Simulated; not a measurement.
acetone (C3H6O), singlet, geometry from GFN2-xTB. Base run: HF/6-311G**.

Input for the program:
Input:
```yaml
crystal:
  periodic: [false, false, false]
  atoms:
    - {symbol: O, position_ang: [-0.00202356, 0.00502782, 1.40163302]}
    - {symbol: C, position_ang: [-0.00028613, 0.00071094, 0.19819253]}
    - {symbol: C, position_ang: [-0.00598572, 1.26596943, -0.62421820]}
    - {symbol: C, position_ang: [0.00777494, -1.27041500, -0.61510003]}
    - {symbol: H, position_ang: [0.00018810, 2.13672408, 0.02569315]}
    - {symbol: H, position_ang: [-0.00028442, -2.13648476, 0.04102096]}
    - {symbol: H, position_ang: [-0.89240581, 1.29081337, -1.25420279]}
    - {symbol: H, position_ang: [0.86770223, 1.28962202, -1.27163889]}
    - {symbol: H, position_ang: [0.89601009, -1.29976872, -1.24232811]}
    - {symbol: H, position_ang: [-0.86404026, -1.29872071, -1.26485435]}
basis:
  gaussian:
    orbitals: 6-311G__.json
hamiltonian:
  xc: hf
```
The basis file holds 6-311G** in the JSON format of the Basis Set Exchange.

The base run was repeated with changes; each row names its change, and settings that it needs were set with it.

| change | ΔE vs base (µEh) |
|---|---|
| base | 0.0 |
| point_charge = charge:1.0 position_ang:2.7772, 1.3896, -4.6225 | 6158 |
| fitting.mean_field = def2-universal-JKFIT | 64.4 |
| point_charge = charge:-1.0 position_ang:-5.0306, 0.7075, -1.5329 | -6412 |
| lower_state_search = off | 0.0 |
| lower_state_search = light | 0.0 |
| accuracy = high | -2.4 |
| nuclear_model = gaussian | 22.6 |
| fitting.mean_field = cc-pVTZ-JKFIT | 59.7 |
| lower_state_search = full | 0.0 |
| forces = on | 0.1 |
